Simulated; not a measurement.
Nudged elastic band run: Si₁₆H₄CO

input.yaml

```yaml
crystal:
  lattice:
    - [7.67918, 0.0, 0.0]
    - [3.83959, 6.650365, 0.0]
    - [0.0, 0.0, 17.418765]
  atoms:
    - { symbol: H, position: [0.1666667, 0.1666667, 0.0574094] }
    - { symbol: H, position: [0.6666667, 0.1666667, 0.0574094] }
    - { symbol: H, position: [0.1666667, 0.6666667, 0.0574094] }
    - { symbol: H, position: [0.6666667, 0.6666667, 0.0574094] }
    - { symbol: Si, position: [0.1666667, 0.1666667, 0.1435234] }
    - { symbol: Si, position: [0.6666667, 0.1666667, 0.1435234] }
    - { symbol: Si, position: [0.1666667, 0.6666667, 0.1435234] }
    - { symbol: Si, position: [0.6666667, 0.6666667, 0.1435234] }
    - { symbol: Si, position: [-0.16295213, 0.33634707, 0.19195541] }
    - { symbol: Si, position: [0.33243491, 0.33350816, 0.1781596] }
    - { symbol: Si, position: [-0.1680176, 0.83363683, 0.18604858] }
    - { symbol: Si, position: [0.33531106, 0.83071151, 0.19432667] }
    - { symbol: Si, position: [-0.19210551, 0.27293484, 0.33182476] }
    - { symbol: Si, position: [0.29346132, 0.32637973, 0.3068397] }
    - { symbol: Si, position: [-0.18222525, 0.82852951, 0.32008961] }
    - { symbol: Si, position: [0.31805747, 0.81066684, 0.33501171] }
    - { symbol: Si, position: [-0.00629358, -0.04171113, 0.39220454] }
    - { symbol: Si, position: [0.47847684, 0.0087115, 0.36058189] }
    - { symbol: Si, position: [-0.05446421, 0.47943818, 0.3269486] }
    - { symbol: Si, position: [0.46957756, 0.45562528, 0.37202069] }
    - { symbol: C, position: [0.49259192, 0.17753758, 0.4518108] }
    - { symbol: O, position: [0.47351403, 0.17417919, 0.51845269] }
basis:
  ecutwfc: 420.0
kpoints:
  mp_grid: { grid: [2, 2, 1] }
hamiltonian:
  xc: pbe
  dispersion: d3bj
  pseudopotentials: { kind: paw, paw: { folder: soft_1 } }
scf:
  occupations: { method: gaussian, width: 0.02 }
  lower_state_search: "off"
neb:
  images: 5
  f_tol: 0.05
  initial_path: idpp
  max_iterations: 15
  constraints: [{ sites: [0, 1, 2, 3, 4, 5, 6, 7] }]
  final_atoms:
    - { symbol: H, position: [0.16666666, 0.16666666, 0.05740935] }
    - { symbol: H, position: [0.66666664, 0.16666666, 0.05740935] }
    - { symbol: H, position: [0.16666666, 0.66666663, 0.05740935] }
    - { symbol: H, position: [0.66666664, 0.66666663, 0.05740935] }
    - { symbol: Si, position: [0.16666666, 0.16666666, 0.14352338] }
    - { symbol: Si, position: [0.66666664, 0.16666666, 0.14352338] }
    - { symbol: Si, position: [0.16666666, 0.66666663, 0.14352338] }
    - { symbol: Si, position: [0.66666664, 0.66666663, 0.14352338] }
    - { symbol: Si, position: [-0.16733062, 0.33431293, 0.18463499] }
    - { symbol: Si, position: [0.33052528, 0.33463751, 0.18736125] }
    - { symbol: Si, position: [-0.16529121, 0.8327082, 0.18676889] }
    - { symbol: Si, position: [0.3357598, 0.83206137, 0.19161963] }
    - { symbol: Si, position: [-0.18204539, 0.36962908, 0.31797711] }
    - { symbol: Si, position: [0.25661558, 0.30097034, 0.314881] }
    - { symbol: Si, position: [-0.1298475, 0.80154103, 0.32109642] }
    - { symbol: Si, position: [0.32556421, 0.86222486, 0.32915736] }
    - { symbol: Si, position: [-0.01653762, 0.0293398, 0.33870777] }
    - { symbol: Si, position: [0.54062184, -0.02088462, 0.36598326] }
    - { symbol: Si, position: [-0.02307795, 0.50549167, 0.39475928] }
    - { symbol: Si, position: [0.51039839, 0.41672962, 0.35698821] }
    - { symbol: C, position: [0.45615396, 0.23406928, 0.39188331] }
    - { symbol: O, position: [0.36133107, 0.65467341, 0.37874832] }
  order_check: false
```

Launched with:

```bash
$ dft run input.yaml --threads 1 --pin off --max-ram 3072MiB --backend cpu --events-out ev --progress --plain --runs-dir out
```

Output, in part (warnings, iteration lines):

```
WARN: dispersion: an atom stands within reach of a switch of its C6 between two reference coordination numbers of its element: through that C6 alone, e_disp changes by 0.025 eV or more while the distances to its neighbours run over a stretch of 0.05 Å that contains this geometry (sites counted from …
NEB end point (image 0): max|allowed force component| = 2.450e-2 eV/Å (the criterion of neb.relax_end_points is 1.000e-2)
NEB end point (image 6): max|allowed force component| = 2.998e-2 eV/Å (the criterion of neb.relax_end_points is 1.000e-2)
NEB iter   1: max|band force component| = 8.176e0 eV/Å  barrier→ = 6.3436 eV  barrier← = 6.9807 eV  Δτ_max = 0.2000 Å  (103 SCF iters)
NEB iter   2: max|band force component| = 6.492e0 eV/Å  barrier→ = 3.9728 eV  barrier← = 4.6099 eV  Δτ_max = 0.2000 Å  (68 SCF iters)
NEB iter   3: max|band force component| = 2.603e1 eV/Å  barrier→ = 2.6925 eV  barrier← = 3.3296 eV  Δτ_max = 0.1053 Å  (66 SCF iters)
NEB iter   4: max|band force component| = 2.264e0 eV/Å  barrier→ = 2.3599 eV  barrier← = 2.9970 eV  Δτ_max = 0.2000 Å  (56 SCF iters)
NEB iter   5: max|band force component| = 2.953e0 eV/Å  barrier→ = 2.1297 eV  barrier← = 2.7668 eV  Δτ_max = 0.1093 Å  (52 SCF iters)
NEB iter   6: max|band force component| = 8.635e-1 eV/Å  barrier→ = 1.9077 eV  barrier← = 2.5449 eV  Δτ_max = 0.2000 Å  (47 SCF iters)
NEB iter   7: max|band force component| = 1.353e0 eV/Å  barrier→ = 1.7561 eV  barrier← = 2.3932 eV  Δτ_max = 0.1029 Å  (51 SCF iters)
NEB iter   8: max|band force component| = 6.015e-1 eV/Å  barrier→ = 1.6061 eV  barrier← = 2.2433 eV  Δτ_max = 0.2000 Å  (46 SCF iters)
[... lines left out ...]
NEB iter  15: max|band force component| = 1.605e0 eV/Å  barrier→ = 2.1895 eV  barrier← = 2.8266 eV  Δτ_max = 0.2000 Å  (46 SCF iters)
Error: NEB band did not converge after 15 iterations: max|band force component| = 1.60e0 eV/Å (threshold 5.0e-2); raise `neb.max_iterations` in a new run, which can start from the last band evaluated (`neb.initial_path`, with `crystal.atoms` and `neb.final_atoms` set to its first and last images), …
```

It did not converge within its limit. The band didn't meet its force threshold, so its energies are provisional: the largest band force was still 1.60 eV/Å, and over the last iterations the top moved between 2.18 and 2.21 eV. Neighbouring images lie up to 2.1 Å apart, so the band is torn or far too coarse. Limits of this set-up: coarse k mesh, thin slab, slab without dipole correction.

Final band (atoms are numbered from 1 in the order of the input):

| image | path coordinate (Å) | energy (eV) | Si16–Si20 (Å) | C21–O22 (Å) | Si14–C21 (Å) |
| --- | --- | --- | --- | --- | --- |
| 0 | 0.00 | 0.00 | 2.46 | 1.17 | 2.88 |
| 1 | 2.14 | 0.17 | 2.45 | 1.17 | 3.07 |
| 2 | 4.16 | 1.33 | 2.45 | 1.29 | 2.29 |
| 3 | 6.13 | 0.66 | 2.38 | 1.28 | 3.04 |
| 4 | 7.79 | 2.19 | 2.56 | 1.98 | 1.88 |
| 5 | 9.43 | 0.74 | 2.46 | 2.92 | 1.85 |
| 6 | 11.07 | -0.64 | 3.02 | 2.94 | 1.90 |

Run time: 21 min on 1 thread of Arm Neoverse V1, on a shared host, peak memory 1.4 GiB.
